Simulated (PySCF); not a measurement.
B3LYP has the VWN-RPA correlation part, as in Gaussian. 

Method: B3LYP-D3(BJ)/def2-TZVP // PBE0-D4/def2-TZVP in PySCF.

```python
import json, numpy as np
from pyscf import gto, dft
from fastk import lowrank_exchange
atoms = """
O      1.971518    -0.611686    -0.243071
C      1.140043     0.245277    -0.091158
Si    -0.709882    -0.265477     0.047392
Cl    -1.855813     1.418050     0.300561
H      1.437205     1.317831    -0.031731
H     -1.110088    -0.950431    -1.202288
H     -0.872983    -1.153562     1.220294
"""
def scf(charge, spin, dm0=None):
    mol = gto.M(atom=atoms, basis='def2-tzvp', ecp={}, charge=charge, spin=spin, verbose=4, max_memory=5040)
    mf = dft.KS(mol, xc='b3lyp').density_fit(auxbasis="def2-universal-jkfit")
    mf.disp = 'd3bj'
    mf.grids.level = 3
    mf.conv_tol = 1e-8
    mf.max_cycle = 60
    mf.kernel(dm0)
    if not mf.converged:
        mf = mf.newton().run(mf.mo_coeff, mf.mo_occ).undo_soscf()
    return mf
mf = scf(0, 0)
lowrank_exchange(mf)  # same exchange matrices as the stock routine, built faster for response steps
e, occ = np.ravel(mf.mo_energy), np.ravel(mf.mo_occ)
ev = 27.211386245988
occupied, empty = np.sort(e[occ > 0]) * ev, np.sort(e[occ == 0]) * ev
print("highest occupied levels (eV):", np.round(occupied[-6:], 3))
print("lowest empty levels (eV):", np.round(empty[:6], 3))
res = dict(converged=bool(mf.converged), energy=mf.e_tot, dispersion=float(mf.get_dispersion()) if mf.do_disp() else 0.0, nlc=bool(mf.do_nlc()), nao=mf.mol.nao, cycles=mf.cycles,
           occupied=occupied[-8:].tolist(), empty=empty[:8].tolist(), dipole=mf.dip_moment().tolist(), s2=float(mf.spin_square()[0]),
           mulliken=mf.mulliken_pop(verbose=3)[1].tolist(), meta_lowdin=mf.mulliken_meta(verbose=3)[1].tolist())
mf.grids = dft.gen_grid.Grids(mf.mol).set(level=1).build()  # coarser grid for the response steps
for singlet, n in ((True, 6), (False, 3)):
    td = mf.TDA(); td.singlet = singlet; td.nstates = n; td.conv_tol = 1e-4; td.kernel(); td.analyze(verbose=3)
    res["singlets" if singlet else "triplets"] = dict(e=(td.e * ev).tolist(), converged=np.ravel(td.converged).tolist(), f=td.oscillator_strength().tolist() if singlet else None)
dm = mf.make_rdm1()
res["vertical"] = []
for charge, spin in [(1, 1)]:
    ion = scf(charge, spin, np.array([dm / 2, dm / 2]) if dm.ndim == 2 else dm.sum(0))
    res["vertical"].append(dict(charge=charge, spin=spin, energy=ion.e_tot, converged=bool(ion.converged), s2=float(ion.spin_square()[0]), homo=float(np.ravel(ion.mo_energy)[np.ravel(ion.mo_occ) > 0].max() * ev)))
json.dump(res, open("result.json", "w"))
```

Output (fastk is a local helper that only speeds up exchange builds; the second block of atomic charges is the meta-Löwdin one):

```
nuclear repulsion = 192.564519357476
number of shells = 60
number of NR pGTOs = 242
number of NR cGTOs = 154
basis = def2-tzvp
ecp = {}

******** <class 'pyscf.df.df_jk.DFRKS'> ********
method = DFRKS
initial guess = minao
damping factor = 0
level_shift factor = 0
DIIS = <class 'pyscf.scf.diis.CDIIS'>
diis_start_cycle = 1
diis_space = 8
diis_damp = 0
SCF conv_tol = 1e-08
SCF conv_tol_grad = None
SCF max_cycles = 60
direct_scf = False
XC library pyscf.dft.libxc version 7.1.2
    S. Lehtola, C. Steigemann, M. J. T. Oliveira, and M. A. L. Marques,  SoftwareX 7, 1–5 (2018)
XC functionals = b3lyp
    P. J. Stephens, F. J. Devlin, C. F. Chabalowski, and M. J. Frisch,  J. Phys. Chem. 98, 11623 (1994)
radial grids:
    Treutler-Ahlrichs [JCP 102, 346 (1995); DOI:10.1063/1.469408] (M4) radial grids

becke partition: Becke, JCP 88, 2547 (1988); DOI:10.1063/1.454033
grids dens level: 3
symmetrized grids: False
small_rho_cutoff = 0
Initial guess from minao.
tot grids = 95688
******** <class 'pyscf.df.df.DF'> ********
auxbasis = def2-universal-jkfit
Calc dispersion correction with DFTD3.
Parameters: xc=b3lyp, version=d3bj, atm=False
init E= -865.217654186822
  HOMO = -0.290829210699961  LUMO = -0.137547357796102  gap/eV = 4.17101
cycle= 1 E= -864.839871182792  delta_E= 0.378  |g|= 0.799  |ddm|= 2.11
  HOMO = -0.135341624870442  LUMO = -0.0322415741721153  gap/eV = 2.80550
cycle= 2 E= -864.161952302132  delta_E= 0.678  |g|= 1.97  |ddm|= 1.86
  HOMO = -0.26469838439548  LUMO = -0.0862211944953657  gap/eV = 4.85661
cycle= 3 E= -864.962424912738  delta_E= -0.8  |g|= 0.121  |ddm|= 1.52
  HOMO = -0.263364445690968  LUMO = -0.0848460626762773  gap/eV = 4.85773
cycle= 4 E= -864.964652251381  delta_E= -0.00223  |g|= 0.0812  |ddm|= 0.168
  HOMO = -0.264926609366078  LUMO = -0.0842711053289236  gap/eV = 4.91589
cycle= 5 E= -864.965996709794  delta_E= -0.00134  |g|= 0.0126  |ddm|= 0.0661
  HOMO = -0.264478377324572  LUMO = -0.0831491473288821  gap/eV = 4.93422
cycle= 6 E= -864.966031929281  delta_E= -3.52e-05  |g|= 0.00451  |ddm|= 0.0107
  HOMO = -0.265030095111534  LUMO = -0.0835682201177903  gap/eV = 4.93783
cycle= 7 E= -864.966036620476  delta_E= -4.69e-06  |g|= 0.000921  |ddm|= 0.00361
  HOMO = -0.265063423026312  LUMO = -0.083550543897033  gap/eV = 4.93922
cycle= 8 E= -864.966036791113  delta_E= -1.71e-07  |g|= 0.000151  |ddm|= 0.00077
  HOMO = -0.265089531588075  LUMO = -0.0835768514874502  gap/eV = 4.93921
cycle= 9 E= -864.966036795537  delta_E= -4.42e-09  |g|= 5.96e-05  |ddm|= 0.000177
  HOMO = -0.265076173771035  LUMO = -0.0835587678234191  gap/eV = 4.93934
Extra cycle  E= -864.966036794912  delta_E= 6.25e-10  |g|= 7.99e-05  |ddm|= 9.69e-05
converged SCF energy = -864.966036794912
highest occupied levels (eV): [-11.727 -11.037 -10.674  -9.522  -9.077  -7.213]
lowest empty levels (eV): [-2.274 -0.307  0.462  0.958  2.044  2.15 ]
Calc dispersion correction with DFTD3.
Parameters: xc=b3lyp, version=d3bj, atm=False
Dipole moment(X, Y, Z, Debye): -0.87923,  0.47446,  0.12402
 ** Mulliken atomic charges  **
charge of    0O =     -0.23248
charge of    1C =      0.02009
charge of    2Si =      0.42189
charge of    3Cl =     -0.24458
charge of    4H =      0.08551
charge of    5H =     -0.02523
charge of    6H =     -0.02519
 ** Mulliken atomic charges  **
charge of    0O =     -0.34847
charge of    1C =      0.06976
charge of    2Si =      0.66649
charge of    3Cl =     -0.29673
charge of    4H =      0.07772
charge of    5H =     -0.08440
charge of    6H =     -0.08438
tot grids = 30504

******** <class 'pyscf.tdscf.rks.TDA'> for <class 'pyscf.df.df_jk.DFRKS'> ********
nstates = 6 singlet
deg_eia_thresh = 1.000e-03
wfnsym = None
conv_tol = 0.0001
eigh lindep = 1e-12
eigh level_shift = 0
eigh max_cycle = 100

Excitation energies (eV)
[3.24481703 5.84763956 5.99377049 6.28060585 6.81584226 7.32365026]

** Singlet excitation energies and oscillator strengths **
Excited State   1:      3.24482 eV    382.10 nm  f=0.0014
Excited State   2:      5.84764 eV    212.02 nm  f=0.0006
Excited State   3:      5.99377 eV    206.86 nm  f=0.0093
Excited State   4:      6.28061 eV    197.41 nm  f=0.0001
Excited State   5:      6.81584 eV    181.91 nm  f=0.0586
Excited State   6:      7.32365 eV    169.29 nm  f=0.1014

******** <class 'pyscf.tdscf.rks.TDA'> for <class 'pyscf.df.df_jk.DFRKS'> ********
nstates = 3 triplet
deg_eia_thresh = 1.000e-03
wfnsym = None
conv_tol = 0.0001
eigh lindep = 1e-12
eigh level_shift = 0
eigh max_cycle = 100

Excitation energies (eV)
[2.52373398 5.49120831 5.57558267]

** Triplet excitation energies and oscillator strengths **
Excited State   1:      2.52373 eV    491.27 nm  f=0.0000
Excited State   2:      5.49121 eV    225.79 nm  f=0.0000
Excited State   3:      5.57558 eV    222.37 nm  f=0.0000

nuclear repulsion = 192.564519357476
number of shells = 60
number of NR pGTOs = 242
number of NR cGTOs = 154
basis = def2-tzvp
ecp = {}

******** <class 'pyscf.df.df_jk.DFUKS'> ********
method = DFUKS
initial guess = minao
damping factor = 0
level_shift factor = 0
DIIS = <class 'pyscf.scf.diis.CDIIS'>
diis_start_cycle = 1
diis_space = 8
diis_damp = 0
SCF conv_tol = 1e-08
SCF conv_tol_grad = None
SCF max_cycles = 60
direct_scf = False
number electrons alpha = 24  beta = 23
XC library pyscf.dft.libxc version 7.1.2
    S. Lehtola, C. Steigemann, M. J. T. Oliveira, and M. A. L. Marques,  SoftwareX 7, 1–5 (2018)
XC functionals = b3lyp
    P. J. Stephens, F. J. Devlin, C. F. Chabalowski, and M. J. Frisch,  J. Phys. Chem. 98, 11623 (1994)
radial grids:
    Treutler-Ahlrichs [JCP 102, 346 (1995); DOI:10.1063/1.469408] (M4) radial grids

becke partition: Becke, JCP 88, 2547 (1988); DOI:10.1063/1.454033
grids dens level: 3
symmetrized grids: False
small_rho_cutoff = 0
tot grids = 95688
******** <class 'pyscf.df.df.DF'> ********
auxbasis = def2-universal-jkfit
Calc dispersion correction with DFTD3.
Parameters: xc=b3lyp, version=d3bj, atm=False
init E= -864.966036794912
  alpha nocc = 24  HOMO = -0.265087168560932  LUMO = -0.0835778347669063
  beta  nocc = 23  HOMO = -0.333548094417396  LUMO = -0.265087168560918

WARN: HOMO -0.265087168560932 >= LUMO -0.265087168560918

cycle= 1 E= -864.543382334098  delta_E= 0.423  |g|= 0.337  |ddm|= 0.625
  alpha nocc = 24  HOMO = -0.506559874597366  LUMO = -0.453004349226681
  beta  nocc = 23  HOMO = -0.511238537134249  LUMO = -0.505425075434066
  HOMO = -0.506559874597  LUMO = -0.505425075434  gap/eV = 0.03088
cycle= 2 E= -864.097892695214  delta_E= 0.445  |g|= 0.952  |ddm|= 0.959
  alpha nocc = 24  HOMO = -0.56482867961871  LUMO = -0.352319179756712
  beta  nocc = 23  HOMO = -0.545202097619036  LUMO = -0.476873870597636
  HOMO = -0.545202097619  LUMO = -0.476873870598  gap/eV = 1.85931
cycle= 3 E= -864.591897687432  delta_E= -0.494  |g|= 0.167  |ddm|= 0.849
  alpha nocc = 24  HOMO = -0.531831158562688  LUMO = -0.34418514973634
  beta  nocc = 23  HOMO = -0.511171674279646  LUMO = -0.459906520744987
  HOMO = -0.51117167428  LUMO = -0.459906520745  gap/eV = 1.39500
cycle= 4 E= -864.606795472752  delta_E= -0.0149  |g|= 0.0398  |ddm|= 0.145
  alpha nocc = 24  HOMO = -0.519000757418094  LUMO = -0.35176908166067
  beta  nocc = 23  HOMO = -0.513656389663952  LUMO = -0.452975211781478
  HOMO = -0.513656389664  LUMO = -0.452975211781  gap/eV = 1.65122
cycle= 5 E= -864.607832678133  delta_E= -0.00104  |g|= 0.0188  |ddm|= 0.0587
  alpha nocc = 24  HOMO = -0.52295494952258  LUMO = -0.347540572015234
  beta  nocc = 23  HOMO = -0.519383169476864  LUMO = -0.450334690540281
  HOMO = -0.519383169477  LUMO = -0.45033469054  gap/eV = 1.87890
cycle= 6 E= -864.607989029493  delta_E= -0.000156  |g|= 0.011  |ddm|= 0.019
  alpha nocc = 24  HOMO = -0.523149963952287  LUMO = -0.348927034502701
  beta  nocc = 23  HOMO = -0.520691934673296  LUMO = -0.450456337823923
  HOMO = -0.520691934673  LUMO = -0.450456337824  gap/eV = 1.91121
cycle= 7 E= -864.608039448372  delta_E= -5.04e-05  |g|= 0.00487  |ddm|= 0.00864
  alpha nocc = 24  HOMO = -0.523277737978861  LUMO = -0.348444243400408
  beta  nocc = 23  HOMO = -0.521041125627367  LUMO = -0.450104373771765
  HOMO = -0.521041125627  LUMO = -0.450104373772  gap/eV = 1.93029
cycle= 8 E= -864.608051755424  delta_E= -1.23e-05  |g|= 0.00173  |ddm|= 0.00443
  alpha nocc = 24  HOMO = -0.523071558382001  LUMO = -0.348472606388057
  beta  nocc = 23  HOMO = -0.520949730939841  LUMO = -0.450069439020751
  HOMO = -0.52094973094  LUMO = -0.450069439021  gap/eV = 1.92875
cycle= 9 E= -864.608054576523  delta_E= -2.82e-06  |g|= 0.000576  |ddm|= 0.00226
  alpha nocc = 24  HOMO = -0.523099037216083  LUMO = -0.348421316359179
  beta  nocc = 23  HOMO = -0.520995119958071  LUMO = -0.450033050481302
  HOMO = -0.520995119958  LUMO = -0.450033050481  gap/eV = 1.93098
cycle= 10 E= -864.608055086949  delta_E= -5.1e-07  |g|= 0.000263  |ddm|= 0.000927
  alpha nocc = 24  HOMO = -0.523168771998043  LUMO = -0.348401902221234
  beta  nocc = 23  HOMO = -0.521034923261027  LUMO = -0.450030790129844
  HOMO = -0.521034923261  LUMO = -0.45003079013  gap/eV = 1.93212
cycle= 11 E= -864.608055197691  delta_E= -1.11e-07  |g|= 9.89e-05  |ddm|= 0.000451
  alpha nocc = 24  HOMO = -0.523170131867836  LUMO = -0.348407665518017
  beta  nocc = 23  HOMO = -0.521029195479574  LUMO = -0.450026666314031
  HOMO = -0.52102919548  LUMO = -0.450026666314  gap/eV = 1.93208
cycle= 12 E= -864.608055215094  delta_E= -1.74e-08  |g|= 4.74e-05  |ddm|= 0.00017
  alpha nocc = 24  HOMO = -0.523157688480285  LUMO = -0.348412652792256
  beta  nocc = 23  HOMO = -0.521015567169235  LUMO = -0.450024798509631
  HOMO = -0.521015567169  LUMO = -0.45002479851  gap/eV = 1.93176
cycle= 13 E= -864.608055218473  delta_E= -3.38e-09  |g|= 2.35e-05  |ddm|= 8e-05
  alpha nocc = 24  HOMO = -0.523153344854745  LUMO = -0.348419185033706
  beta  nocc = 23  HOMO = -0.52101200887384  LUMO = -0.450028126401769
  HOMO = -0.521012008874  LUMO = -0.450028126402  gap/eV = 1.93157
Extra cycle  E= -864.60805521872  delta_E= -2.47e-10  |g|= 2.98e-05  |ddm|= 3.7e-05
converged SCF energy = -864.60805521872  <S^2> = 0.75635407  2S+1 = 2.006344
```

Cost: roughly 80 core-seconds.
